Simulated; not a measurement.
Results at the PBE0-D4/def2-TZVP geometry: size of the dipole moment (ωB97M-V/def2-TZVPP) 0.59 D; HOMO–LUMO gap (PBE/def2-TZVPP) 3.90 eV; LUMO energy (PBE0/def2-TZVPP) -1.01 eV.

Each molecule was computed in one conformer, which needn't be the lowest.

(1) Which molecule gave them?
A. `N[SiH](O)[SnH3]`
B. `F[SiH]([SiH3])S`
C. `OC(=S)O[SiH3]`
D. `[CH3][Ga]([NH2])[CH2]F`

Answers

(1) C. The others give `F[SiH]([SiH3])S`: 1.37, 5.39, -0.45; `N[SiH](O)[SnH3]`: 1.02, 5.33, -0.04; `[CH3][Ga]([NH2])[CH2]F`: 2.14, 5.03, -0.07.

Wall time of a run on species here: PBE0-D4/def2-TZVP vibrational analysis, 2.1 min. It ran on 2 threads of Intel Xeon at 2.8 GHz. Shared host; development build.
